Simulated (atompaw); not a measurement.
polonium (Po): PAW (atompaw) pseudisation with LDA (PW92), scalar-relativistic reference atom.

```
Element                 : polonium (Po)
Generator               : atompaw 4.2.0.5
Type                    : PAW
Functional              : LDA (PW92)
Relativity              : scalar-relativistic
Frozen core             : [Xe]
Valence charge          : 30
Reference configuration : 4f14 5d10 6s2 6p3.75 (charge +0.25)
Partial waves           : 6s (bound); 6s channel at 0.1 Ry; 6p (bound); 6p channel at 0.1 Ry; 5d (bound); 5d channel at -2.15 Ry; 4f (bound); 4f channel at -12.05 Ry
Local potential         : bessel scheme, radius 2.10 bohr
Core correction         : smooth core density matched at 1.30 bohr
Augmentation charge     : sinc compensation charge, radius 1.95 bohr; PAW radius 2.45 bohr; waves and projectors: bloechl
```

Does the generator finish with these settings?

No. atompaw 4.2.0.5 stopped with "atompaw: The overlap operator has at least one negative eigenvalue!": the overlap operator built from these waves and projectors is not positive definite.

The atompaw run behind this lasted 13 s of wall time on one thread (processor not recorded).
